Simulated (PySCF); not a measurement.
Isomers of C6H9F.

All values: wB97X-D/def2-SVPD (PySCF) at PBE0-D3(BJ)/def2-SVP geometries, gas phase, one conformer each. Core orbitals are frozen in the response; Δα² is half the sum of the squared differences of the principal polarisabilities.

Problem. Rank by polarisability anisotropy Δα, lowest first.
A. `[CH2:1]=[C:2]1[CH2:3][CH2:4][C@@H:5]1[CH2:6][F:7]` with C4–C5–C6–F7 70°
B. `[CH3:1][C@@H:2]1[CH2:3][CH:4]=[CH:5][C@@H:6]1[F:7]` with C1–C2–C3–C4 -95°, C2–C3–C4–C5 -15°, C4–C5–C6–F7 139°, C1–C2–C6–C5 95°
C. `[CH2:1]=[CH:2]/[C:3](=[CH:4]\[CH3:5])[CH2:6][F:7]` with C1–C2–C3–C4 -179°, C2–C3–C6–F7 180°
D. `[CH2:1]=[C:2]=[CH:3][CH2:4][C@H:5]([CH3:6])[F:7]` with C2–C3–C4–C5 -105°, C3–C4–C5–C6 -62°
E. `[CH3:1][CH2:2][C@H:3]([F:4])[C:5]1=[CH:6][CH2:7]1` with C1–C2–C3–F4 -170°, C2–C3–C5–C6 121°
F. `F[C@H]1CC12CCC2`

Solution. F (1.82 Å³), B (2.11 Å³), E (2.97 Å³), A (3.40 Å³), D (7.01 Å³), C (7.95 Å³).

Problem. Rank by vertical ionisation energy (ΔSCF), lowest first.
A. `[CH3:1][C@@H:2]1[CH2:3][CH:4]=[CH:5][C@@H:6]1[F:7]` with C1–C2–C3–C4 -95°, C2–C3–C4–C5 -15°, C4–C5–C6–F7 139°, C1–C2–C6–C5 95°
B. `[CH3:1][CH2:2][C@H:3]([F:4])[C:5]1=[CH:6][CH2:7]1` with C1–C2–C3–F4 -170°, C2–C3–C5–C6 121°
C. `F[C@]12CC[C@H](C1)C2`
D. `[CH2:1]=[C:2]([CH3:3])/[CH:4]=[CH:5]\[CH2:6][F:7]` with C1–C2–C4–C5 180°, C4–C5–C6–F7 169°
E. `C[C@@H]1[C@H](F)C12CC2`

Solution. D (8.61 eV), B (9.29 eV), A (9.51 eV), E (9.76 eV), C (10.64 eV).

Problem. Rank by HOMO–LUMO gap, highest first.
A. `[CH2:1]=[C:2]=[CH:3][CH2:4][C@H:5]([CH3:6])[F:7]` with C2–C3–C4–C5 -105°, C3–C4–C5–C6 -62°
B. `[C@H]12C[C@@](CC2)(C1)F`
C. `[CH2:1]=[C:2]([CH3:3])/[CH:4]=[CH:5]\[CH2:6][F:7]` with C1–C2–C4–C5 180°, C4–C5–C6–F7 169°
D. `C12([C@H](F)[C@H]1C)CC2`
E. `[CH3:1][CH2:2][C@H:3]([F:4])[C:5]1=[CH:6][CH2:7]1` with C1–C2–C3–F4 -170°, C2–C3–C5–C6 121°

Solution. B (12.75 eV), D (11.96 eV), A (11.17 eV), E (10.79 eV), C (9.20 eV).

All values together:

```json
{"SMILES": "C=C(C)/C=C/CF", "μ (D)": "1.97", "HOMO (eV)": "-8.37", "LUMO (eV)": "0.92", "α (Å³)": "11.92", "Δα (Å³)": "7.99", "ΔSCF removal energy (eV)": "8.52"}
{"SMILES": "C=C1CC[C@@H]1CF", "μ (D)": "1.66", "HOMO (eV)": "-9.20", "LUMO (eV)": "1.67", "α (Å³)": "10.55", "Δα (Å³)": "3.40", "ΔSCF removal energy (eV)": "9.43"}
{"SMILES": "C[C@@H]1[C@@H](F)C12CC2", "μ (D)": "1.90", "HOMO (eV)": "-9.54", "LUMO (eV)": "2.42", "α (Å³)": "10.21", "Δα (Å³)": "2.04", "ΔSCF removal energy (eV)": "9.76"}
{"SMILES": "C[C@@H]1[C@H](F)C12CC2", "μ (D)": "1.73", "HOMO (eV)": "-9.54", "LUMO (eV)": "2.34", "α (Å³)": "10.19", "Δα (Å³)": "2.01", "ΔSCF removal energy (eV)": "9.76"}
{"SMILES": "C[C@@H]1CC=C[C@@H]1F", "μ (D)": "2.06", "HOMO (eV)": "-9.25", "LUMO (eV)": "1.82", "α (Å³)": "10.16", "Δα (Å³)": "2.11", "ΔSCF removal energy (eV)": "9.51"}
{"SMILES": "C=C/C(=C\\C)CF", "μ (D)": "1.50", "HOMO (eV)": "-8.40", "LUMO (eV)": "0.80", "α (Å³)": "11.85", "Δα (Å³)": "7.95", "ΔSCF removal energy (eV)": "8.55"}
{"SMILES": "C=C(C)/C=C\\CF", "μ (D)": "1.88", "HOMO (eV)": "-8.45", "LUMO (eV)": "0.75", "α (Å³)": "11.78", "Δα (Å³)": "8.09", "ΔSCF removal energy (eV)": "8.61"}
{"SMILES": "C=C=CC[C@H](C)F", "μ (D)": "1.77", "HOMO (eV)": "-9.35", "LUMO (eV)": "1.81", "α (Å³)": "11.58", "Δα (Å³)": "7.01", "ΔSCF removal energy (eV)": "9.56"}
{"SMILES": "F[C@]12CC[C@H](C1)C2", "μ (D)": "1.98", "HOMO (eV)": "-10.40", "LUMO (eV)": "2.34", "α (Å³)": "9.67", "Δα (Å³)": "0.43", "ΔSCF removal energy (eV)": "10.64"}
{"SMILES": "CC[C@H](F)C1=CC1", "μ (D)": "1.52", "HOMO (eV)": "-8.96", "LUMO (eV)": "1.83", "α (Å³)": "10.46", "Δα (Å³)": "2.97", "ΔSCF removal energy (eV)": "9.29"}
{"SMILES": "C=C/C(=C/C)CF", "μ (D)": "2.26", "HOMO (eV)": "-8.42", "LUMO (eV)": "0.88", "α (Å³)": "11.92", "Δα (Å³)": "8.41", "ΔSCF removal energy (eV)": "8.58"}
{"SMILES": "F[C@H]1CC12CCC2", "μ (D)": "1.81", "HOMO (eV)": "-9.52", "LUMO (eV)": "2.46", "α (Å³)": "9.97", "Δα (Å³)": "1.82", "ΔSCF removal energy (eV)": "9.74"}
```

Conformers: `[CH2:1]=[C:2]([CH3:3])/[CH:4]=[CH:5]/[CH2:6][F:7]` with C1–C2–C4–C5 180°, C4–C5–C6–F7 0°; `[CH2:1]=[C:2]1[CH2:3][CH2:4][C@@H:5]1[CH2:6][F:7]` with C4–C5–C6–F7 70°; `[CH3:1][C@@H:2]1[CH2:3][CH:4]=[CH:5][C@@H:6]1[F:7]` with C1–C2–C3–C4 -95°, C2–C3–C4–C5 -15°, C4–C5–C6–F7 139°, C1–C2–C6–C5 95°; `[CH2:1]=[CH:2]/[C:3](=[CH:4]\[CH3:5])[CH2:6][F:7]` with C1–C2–C3–C4 -179°, C2–C3–C6–F7 180°; `[CH2:1]=[C:2]([CH3:3])/[CH:4]=[CH:5]\[CH2:6][F:7]` with C1–C2–C4–C5 180°, C4–C5–C6–F7 169°; `[CH2:1]=[C:2]=[CH:3][CH2:4][C@H:5]([CH3:6])[F:7]` with C2–C3–C4–C5 -105°, C3–C4–C5–C6 -62°; `[CH3:1][CH2:2][C@H:3]([F:4])[C:5]1=[CH:6][CH2:7]1` with C1–C2–C3–F4 -170°, C2–C3–C5–C6 121°; `[CH2:1]=[CH:2]/[C:3](=[CH:4]/[CH3:5])[CH2:6][F:7]` with C1–C2–C3–C4 177°, C2–C3–C6–F7 61°.

Problem. By how much does the ΔSCF value exceed −ε(HOMO) over the species that have both?

Solution. By 0.14 to 0.33 eV, 0.21 eV on average, over 12 species.

Timing: 12 timed runs behind this (TDDFT wB97X-D/def2-SVPD; inputs of 16 atoms) took 59 s to 6.6 min of wall time each (median 2 min), on one thread of various Arm Neoverse and Intel Xeon processors (where recorded). Some hosts were shared, so the times are rough.
